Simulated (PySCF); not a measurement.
A species of formula C8H12 has this rotational fingerprint, computed with PBE0-D3(BJ)/def2-SVP geometry optimisation, gas phase (PySCF 2.14.0):

```
Rotational constants : A = 2545, B = 2340, C = 1350 MHz
Dipole components    : |μa| = 0.00 D, |μb| = 0.00 D, |μc| = 0.00 D
Inertial defect      : -40.01 u·Å²
κ                    : 0.66
```

Question: Which structure is it? (One computed conformer of each.)
A. `[CH2:1]=[CH:2]/[CH:3]=[CH:4]/[CH:5]1[CH2:6][CH2:7][CH2:8]1` with C1–C2–C3–C4 180°, C3–C4–C5–C6 130°, C4–C5–C6–C7 142°, C5–C6–C7–C8 -20°, C6–C7–C8–C5 20°, C4–C5–C8–C7 -142°
B. `[CH3:1][CH2:2][C:3]1=[CH:4][CH2:5][CH:6]=[CH:7][CH2:8]1` with C1–C2–C3–C4 116° (1-ethyl-1,4-cyclohexadiene)
C. `C1=C[C@H]2CC[C@@H]1CC2`
D. `[CH:1]1=[CH:2]\[CH2:3][CH2:4]/[CH:5]=[CH:6]\[CH2:7][CH2:8]/1` with C1–C2–C3–C4 -71°, C2–C3–C4–C5 98°, C3–C4–C5–C6 -71°, C5–C6–C7–C8 71°
E. `[CH:1]#[C:2][CH:3]1[CH2:4][CH2:5][CH2:6][CH2:7][CH2:8]1` with C2–C3–C4–C5 180°, C3–C4–C5–C6 -55°, C4–C5–C6–C7 55°, C5–C6–C7–C8 -55°

Answer: D. It is C1=C\CC/C=C\CC/1, an asymmetric top, point group C2h. The candidates at the same level (rigid rotor, commonest isotopes):

| SMILES | A (MHz) | B (MHz) | C (MHz) | μa (D) | μb (D) | μc (D) | Δ (u·Å²) | point group | rotor |
| --- | --- | --- | --- | --- | --- | --- | --- | --- | --- |
| CCC1=CCC=CC1 | 4165 | 1398 | 1133 | 0.25 | 0.04 | 0.00 | -36.68 | C1 | asymmetric top |
| C1=C[C@H]2CC[C@@H]1CC2 | 2592 | 2525 | 2479 | 0.00 | 0.00 | 0.24 | -191.22 | C2v | asymmetric top |
| C1=C\CC/C=C\CC/1 | 2545 | 2340 | 1350 | 0.00 | 0.00 | 0.00 | -40.01 | C2h | asymmetric top |
| C=C/C=C/C1CCC1 | 8367 | 762.1 | 741.9 | 0.55 | 0.01 | 0.01 | -42.36 | near Cs | – |
| C#CC1CCCCC1 | 4268 | 1387 | 1122 | 0.89 | 0.00 | 0.06 | -32.53 | Cs | asymmetric top |

`C#CC1CCCCC1` has A 68 % too high; `CCC1=CCC=CC1` has A 64 % too high; `C1=C[C@H]2CC[C@@H]1CC2` has C 84 % too high; `C=C/C=C/C1CCC1` has A 229 % too high. No structure here is proved a minimum.

Timing: 5 timed runs behind this (PBE0-D3(BJ)/def2-SVP geometry optimisation; inputs of 20 atoms) took 52 s to 3.5 min of wall time each (median 2.5 min), on one thread (processor not recorded).
